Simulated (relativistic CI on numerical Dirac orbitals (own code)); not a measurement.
**Inner-shell lines of La XXX**

Method of calculation: Dirac-Coulomb-Breit CI, orbitals from a KLI potential per configuration, a model potential for QED, valence Slater integrals scaled by 0.9 (own radial code, finite nucleus).

Configuration list (outside the closed core 1s2 2s2 3s2 3p6 3d10): 2p6, 2p5.4s, 2p5.4d. Levels of other configurations are missing.

The table holds the strongest lines. The upper levels have an inner-shell vacancy. Auger decay, open to those above the ionisation limit, is not computed, and radiative decays to configurations outside the model are missing too. Absolute energies can be off by a few tenths of a per cent, and at this charge the scaling can make term splittings too narrow, so close lines can change order. LS names give the leading component, which can be well under half, for lower levels too. Brackets number the levels in order of energy.

```json
{"E (eV)": "5421.0", "Upper": "2p5.4s 1P°_1 [3]", "Lower": "2p6 1S_0 [1]", "A (s⁻¹)": "8.12e+12", "gA (s⁻¹)": "2.44e+13"}
{"E (eV)": "5598.6", "Upper": "2p5.4d 3P°_1 [5]", "Lower": "2p6 1S_0 [1]", "A (s⁻¹)": "8.76e+11", "gA (s⁻¹)": "2.63e+12"}
{"E (eV)": "5610.0", "Upper": "2p5.4d 1P°_1 [11]", "Lower": "2p6 1S_0 [1]", "A (s⁻¹)": "1.67e+14", "gA (s⁻¹)": "5.01e+14"}
{"E (eV)": "5830.8", "Upper": "2p5.4s 3P°_1 [13]", "Lower": "2p6 1S_0 [1]", "A (s⁻¹)": "2.85e+12", "gA (s⁻¹)": "8.56e+12"}
{"E (eV)": "6012.8", "Upper": "2p5.4d 3D°_1 [15]", "Lower": "2p6 1S_0 [1]", "A (s⁻¹)": "9.55e+13", "gA (s⁻¹)": "2.86e+14"}
```

Cost: the calculation behind this took 0.11 s on one thread (processor not recorded).
